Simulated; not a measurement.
An input meant for the cluster Ti₃B₃ (charge 0, doublet).

```yaml
crystal:
  periodic: [false, false, false]
  atoms:
    - {symbol: Ti, position_ang: [-0.051180, -1.265390, 0.624392]}
    - {symbol: Ti, position_ang: [-0.865480, 1.082775, 0.300119]}
    - {symbol: Ti, position_ang: [0.350935, -0.137611, -1.763917]}
    - {symbol: B, position_ang: [-1.401453, -0.577788, -0.802868]}
    - {symbol: B, position_ang: [0.710370, 0.521644, 1.561758]}
    - {symbol: B, position_ang: [1.256807, 0.376380, 0.080526]}
basis:
  gaussian: {orbitals: def2-SVPD, final_grid: {core_spheres: 20, valence_spheres: 16, degree: 47}}
total_charge: -2
magnetization: {spin_polarized: true, initial_magnetization: 1}
hamiltonian: {xc: {name: revPBE0}}
scf: {omitted_lower_state_checks: [starts]}
```

```sh
$ dft run in.yaml --threads 4 --pin off --events-out ev --progress --plain --max-ram 4787MiB
```

It prints (some lines left out):

```
Functional definition: revPBE0
1671 factors; integrals over basis functions are off by at most 5.2e-4 eV
mean field evaluation 1: about -71331.5808 eV, gradient 4.6e1 eV
mean field evaluation 2: about -70868.1102 eV, gradient 3.4e2 eV
mean field evaluation 4: about -71310.8966 eV, gradient 8.3e1 eV
mean field evaluation 8: about -71345.2678 eV, gradient 8.8e-1 eV
mean field evaluation 16: about -71345.7207 eV, gradient 9.1e-2 eV
mean field evaluation 32: about -71345.7219 eV, gradient 4.4e-5 eV
mean field -71345.72192026 eV, -2621.9069207024 hartree, gradient 4.5e-6 eV, S^2 2.514344; 0 other end points of the search recorded, 0 dependent functions left out
reference -71345.72195080 eV, -2621.9069218246 hartree; 42, 41 occupied and 120, 121 virtual orbitals, 1671 factors
Total energy: -71345.72195080 eV, -2621.9069218246 hartree
Checks for a lower state left out: starts
```

In this input the charge is far from what the species holds (-2 typed, 0 meant). The run converged. The result belongs to that input, not to the species as meant.

A multiply charged anion in the gas phase is held together partly by the finite basis. The charge -2 doublet is spin-contaminated (final ⟨S²⟩ up to 2.51, 0.75 for a pure state).

Run time: the run behind this (6 atoms in its input) took 48 s (wall time) on 4 threads of Arm Neoverse V2. The host was shared, so the time is rough. The program was a development build.
